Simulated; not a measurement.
One change: `C=[CH][Zn][CH3]` becomes `C=[CH][Zn][SiH3]`.

PBE0-D4/def2-TZVP geometries, multiplicity 1. Each molecule was computed in one conformer, which needn't be the lowest.

Scalar relativity is left out up to krypton.

```csv
property,`C=[CH][Zn][CH3]`
size of the dipole moment (B3LYP/def2-TZVPP) / D,0.18
LUMO energy (PBE/def2-TZVPP) / eV,-1.43
HOMO energy (ωB97M-V/def2-TZVPP) / eV,-9.46
LUMO energy (B3LYP/def2-TZVPP) / eV,-0.79
HOMO–LUMO gap (ωB97M-V/def2-TZVPP) / eV,10.55
HOMO–LUMO gap (B3LYP/def2-TZVPP) / eV,6.27
```

(1) Give the same properties after the change, and the shifts. (Estimate.)

Answers

(1) The program gave:
```csv
property,`C=[CH][Zn][SiH3]`,shift
size of the dipole moment (B3LYP/def2-TZVPP) / D,0.80,0.62
LUMO energy (PBE/def2-TZVPP) / eV,-1.95,-0.52
HOMO energy (ωB97M-V/def2-TZVPP) / eV,-9.17,0.29
LUMO energy (B3LYP/def2-TZVPP) / eV,-1.37,-0.58
HOMO–LUMO gap (ωB97M-V/def2-TZVPP) / eV,9.64,-0.91
HOMO–LUMO gap (B3LYP/def2-TZVPP) / eV,5.55,-0.72
```

With PBE0 the HOMO rises by 0.15 eV and the LUMO falls by 0.61 eV, so the gap narrows by about 0.76 eV. PBE moves the HOMO by 0.04 eV and ωB97M-V by 0.29 eV. Dipoles are sizes alone; their direction can turn.

Positive LUMOs are unbound, so they and the gaps depend on the basis.

B3LYP here is the variant with VWN-RPA as its local correlation; programs differ in this.

Wall times of runs on species here (10 atoms): PBE0-D4/def2-TZVPP single point (2 runs), 2.6 to 2.9 s each; B97M-V/def2-TZVPP single point (2 runs), 6.5 to 7.5 s each; PBE0-D4/def2-TZVP relaxation (2 runs), 22 to 36 s each; PBE0-D4/def2-TZVP vibrational analysis (2 runs), 1.8 to 1.9 min each. They ran on 4 threads of AMD EPYC 7R43 or Arm Neoverse V2. The hosts were shared, so the times are rough. The program was a development build.
